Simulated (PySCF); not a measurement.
# Partial charges of `Cl[Si](Cl)(Cl)c1ccccc1`

Compound: C6H5Cl3Si.
Numbering: `[Cl:1][Si:2]([Cl:3])([Cl:4])[c:5]1[cH:6][cH:7][cH:8][cH:9][cH:10]1` (hydrogens: H11 on C6; H12 on C7; H13 on C8; H14 on C9; H15 on C10)

Structure used (PBE0-D3(BJ)/def2-SVP), in Å, numbered top down from 1:
```xyz
15
C6H5Cl3Si angstrom
Cl     4.571   -1.400    0.638
Si     3.852    0.454    0.133
Cl     4.555    0.910   -1.740
Cl     4.603    1.809    1.478
C      2.004    0.490    0.152
C      1.308    0.985    1.264
C     -0.085    0.974    1.283
C     -0.793    0.472    0.193
C     -0.110   -0.018   -0.921
C      1.282   -0.007   -0.943
H      1.860    1.389    2.116
H     -0.619    1.364    2.153
H     -1.886    0.465    0.208
H     -0.665   -0.406   -1.778
H      1.810   -0.380   -1.825
```

Density: PBE0/pcSseg-1 (PySCF); schemes: Mulliken, IAO, Hirshfeld and ESP-fitted. Geometry: PBE0-D3(BJ)/def2-SVP; no solvent, vibrations or thermal averaging.

Problem. Atoms with like bonding are taken together and averaged. Which atoms carry the highest charge in the Mulliken, IAO, Hirshfeld and ESP-fitted schemes?

Solution. The schemes don't all agree: Mulliken Si2 (+1.048); IAO Si2 (+1.059); Hirshfeld Si2 (+0.369); ESP-fitted H12/H14 (+0.159).

Problem. At which atom do the 4 schemes differ most?

Solution. At Si2: from +0.075 (ESP-fitted) to +1.059 e (IAO), 0.984 e apart.

Problem. Do the Mulliken, IAO, Hirshfeld and ESP-fitted schemes agree on where the charge is lowest?

Solution. The schemes don't all agree: Mulliken C5 (-0.406); IAO C5 (-0.321); Hirshfeld C5 (-0.113); ESP-fitted C7/C9 (-0.192).

Problem. Tabulate the Mulliken, IAO, Hirshfeld and ESP-fitted charges.

Solution. In e; atoms taken as equivalent share a row and are averaged (×n: the atom named and its like, n in all):

```
       atom                  environment  Mulliken     IAO  Hirshfeld  ESP-fitted
Cl1/Cl3/Cl4       silicon-bound chlorine    -0.276  -0.285     -0.107      -0.069
        Si2       chlorine-bound silicon    +1.048  +1.059     +0.369      +0.075
         C5  substituted aromatic carbon    -0.406  -0.321     -0.113      +0.052
     C6/C10           aromatic CH carbon    -0.055  -0.124     -0.040      -0.093
      C7/C9           aromatic CH carbon    -0.074  -0.144     -0.040      -0.192
         C8           aromatic CH carbon    -0.079  -0.131     -0.032      -0.086
    H11/H15            aromatic hydrogen    +0.102  +0.156     +0.044      +0.138
    H12/H14            aromatic hydrogen    +0.106  +0.158     +0.057      +0.159
        H13            aromatic hydrogen    +0.108  +0.158     +0.057      +0.143
```

Mean size of the charges over all atoms: IAO 0.246 e, Mulliken 0.209 e, ESP-fitted 0.115 e, Hirshfeld 0.084 e. Each set sums to the total charge, 0, to within 0.001 e. The ESP scheme is a least-squares fit of atom-centred charges to the potential on four shells outside the van der Waals surface, with the total charge fixed.

Some averages cover members that differ in this geometry: C6/C10, ESP-fitted -0.125 to -0.061; C7/C9, ESP-fitted -0.211 to -0.172 e.

Problem. How many electrons does the Mulliken scheme count on C7?

Solution. Its own charge is -0.073 e, so Z − q = 6.073.

Problem. Sum the charges by element, for elements with more than one atom.

Solution. 
```tsv
element	atoms	Mulliken	IAO	Hirshfeld	ESP-fitted
Cl	3	-0.827	-0.856	-0.322	-0.208
C	6	-0.743	-0.989	-0.305	-0.604
H	5	+0.523	+0.786	+0.258	+0.737
```

Timing: the PBE0/pcSseg-1 NMR shielding run behind this (15 atoms in its input) needed 45 s (wall time) on one thread (processor not recorded).
